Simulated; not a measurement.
**Ligand exchange: C4H9F + Sn(CH3)(SH) → C4H10S + Sn(CH3)F**

Species: C4H9F (1-fluorobutane) `CCCCF`, singlet; Sn(CH3)(SH), singlet; C4H10S (1-butanethiol) `CCCCS`, singlet; Sn(CH3)F, singlet. The partners trade F for SH: C–F and Sn–SH bonds give way to C–SH and Sn–F.

Shapes, held fixed at every level: PBE0-D4/def2-TZVP. Flexible molecules stand in one conformer, not always the lowest. Programs: an electronic-structure code. The zero-point and thermal change to 298 K, harmonic and unscaled (PBE0-D4/def2-TZVP), is -2.6 kJ/mol.

```json
{"level": "HF/def2-SVP", "kind": "Hartree–Fock", "ΔH(298 K) (kJ/mol)": "+3.1", "less CCSD(T)/def2-TZVPP": "+26.0", "core time (sum over the molecules)": "–"}
{"level": "HF/def2-TZVPP", "kind": "Hartree–Fock", "ΔH(298 K) (kJ/mol)": "-15.4", "less CCSD(T)/def2-TZVPP": "+7.5", "core time (sum over the molecules)": "–"}
{"level": "r2SCAN-D4/def2-TZVPP", "kind": "meta-GGA", "ΔH(298 K) (kJ/mol)": "-22.0", "less CCSD(T)/def2-TZVPP": "+0.9", "core time (sum over the molecules)": "45 s"}
{"level": "B3LYP-D4/def2-TZVPP", "kind": "global hybrid", "ΔH(298 K) (kJ/mol)": "-21.9", "less CCSD(T)/def2-TZVPP": "+1.0", "core time (sum over the molecules)": "46 s"}
{"level": "wB97X-V/def2-TZVPP", "kind": "range-separated hybrid", "ΔH(298 K) (kJ/mol)": "-29.4", "less CCSD(T)/def2-TZVPP": "-6.5", "core time (sum over the molecules)": "74 s"}
{"level": "CCSD(T)/def2-SVP", "kind": "coupled cluster or CI", "ΔH(298 K) (kJ/mol)": "-12.6", "less CCSD(T)/def2-TZVPP": "+10.3", "core time (sum over the molecules)": "64 s"}
{"level": "CCSD(T)/def2-TZVPP", "kind": "coupled cluster or CI", "ΔH(298 K) (kJ/mol)": "-22.9", "less CCSD(T)/def2-TZVPP": "0.0", "core time (sum over the molecules)": "42 min"}
```

The highest level, CCSD(T)/def2-TZVPP, gives ΔH(298 K) = -22.9 kJ/mol; the levels span -29.4 to +3.1. They disagree on the sign: 1 of 7 are positive. The column of differences is taken from that level and isn't an error. No measured value is set beside it here. For atoms past krypton def2 sets carry core potentials with scalar relativity. Outer-core shells of Sn are correlated, in sets that cover them unevenly. Core time is wall time times threads, on shared x86 and Arm servers, and rough.

Wall time of the runs with 6 to 15 atoms in the input: B3LYP-D4/def2-TZVPP single point (4 runs), 1.9 to 8 s each; r2SCAN-D4/def2-TZVPP single point (4 runs), 2.3 to 7.5 s each; CCSD(T)/def2-SVP single point (4 runs), 1.8 to 12 s each; wB97X-V/def2-TZVPP single point (4 runs), 4 to 12 s each; PBE0-D4/def2-TZVP vibrational analysis (4 runs), 45 s to 4.7 min each; CCSD(T)/def2-TZVPP single point (4 runs), 19 s to 18 min each. They ran on 2 to 4 threads of Arm Neoverse V1 (where recorded). Launch command of the longest: `dft run in.yaml --threads 4 --pin off --events-out ev --progress --plain --max-ram 10444MiB`. This isn't a like-for-like benchmark. Some hosts were shared with other jobs. The program was a development build.
